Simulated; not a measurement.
Harmonic frequencies (cm⁻¹) at PBE0-D4/def2-TZVP from the program: 64, 98, 105, 120, 269, 398, 451, 552, 719, 724, 765, 884, 940, 946, 957, 962, 1076, 1321, 1401, 1452, 1465, 2246, 2253, 2259, 3051, 3115, 3149.

Each molecule was computed in one conformer, which needn't be the lowest.

Question: Which molecule is it?
A. `NB(Br)O[SiH3]`
B. `COB(N)O`
C. `OB(Cl)C[SiH3]`
D. `CB(Cl)O[SiH3]`

Answer: D.

Wall times of runs on species here: PBE0-D4/def2-TZVP vibrational analysis (4 runs), 1.9 to 3.4 min each. They ran on 4 threads of Arm Neoverse V1 (where recorded). Some shared hosts; development build.
